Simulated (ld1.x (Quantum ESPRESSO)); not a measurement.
# nitrogen ultrasoft: all-electron and pseudo phase curves

- Element: nitrogen (N)
- Generator: ld1.x (Quantum ESPRESSO) 7.5
- Type: ultrasoft
- Functional: PW91
- Relativity: scalar-relativistic
- Frozen core: [He]
- Valence charge: 5
- Reference configuration: 2s2 2p0 (charge +3)
- Partial waves: 2s (bound): rcut 0.85, rcutus 1.10 bohr; 2s channel at -3.9 Ry: rcut 0.85, rcutus 1.10 bohr; 2p (bound, empty): rcut 1.45, rcutus 1.75 bohr; 2p channel at -1.8 Ry: rcut 1.45, rcutus 1.75 bohr; 3d channel at -0.05 Ry: rcut 1.15, rcutus 1.50 bohr; 3d channel at 1.25 Ry: rcut 1.15, rcutus 1.50 bohr
- Local potential: all-electron potential smoothed inside 1.45 bohr (lloc = -1)
- Core correction: a·sin(br)/r model core, default radius (core density twice the valence density)
- Augmentation charge: PSQ, inside the norm-conserving radii

The phase is arctan(r·u′/u) with u = r·R(r), unwrapped; energies in Ry, scanned from -7 to 5 Ry. A pole is an energy at which the radial function vanishes at the test radius. The pseudo phase is shifted by a multiple of π to meet the all-electron one at the reference energy, and phase errors are pseudo minus all-electron; the curves can meet again beyond the range given. Levels narrower than the energy grid can be missing from the lists of poles.

```
channel  radius (bohr)  reference energy (Ry)  poles, all-electron  poles, pseudo  unbroken range about the reference energy with phases within 0.05 rad  phase error 1 Ry above the reference energy (rad)
      s           1.91                  -5.01                -4.43          -4.43                                                        the whole range                                             +0.000
      p           1.91                  -4.20                -3.73    -3.73, 4.12                                                              below 0.1                                             -0.000
      d           1.91                  -0.05                 2.23           2.23                                                        the whole range                                             +0.000
```

Phases in the s channel:

| E (Ry) | all-electron | pseudo |
| --- | --- | --- |
| -7.00 | 1.223 | 1.223 |
| -6.48 | 1.146 | 1.146 |
| -5.96 | 0.959 | 0.959 |
| -5.44 | 0.047 | 0.047 |
| -4.92 | -1.313 | -1.313 |
| -4.40 | -1.581 | -1.581 |
| -3.88 | -1.685 | -1.685 |
| -3.36 | -1.750 | -1.750 |
| -2.84 | -1.806 | -1.806 |
| -2.32 | -1.862 | -1.862 |
| -1.80 | -1.929 | -1.929 |
| -1.28 | -2.019 | -2.019 |
| -0.76 | -2.154 | -2.155 |
| -0.24 | -2.384 | -2.385 |
| 0.28 | -2.805 | -2.809 |
| 0.80 | -3.430 | -3.436 |
| 1.32 | -3.935 | -3.939 |
| 1.84 | -4.215 | -4.218 |
| 2.36 | -4.371 | -4.374 |
| 2.88 | -4.468 | -4.470 |
| 3.40 | -4.534 | -4.536 |
| 3.92 | -4.582 | -4.584 |
| 4.44 | -4.619 | -4.621 |
| 4.96 | -4.650 | -4.651 |

Time and hardware: the run behind this needed 1.3 s of wall time on one thread (processor not recorded).
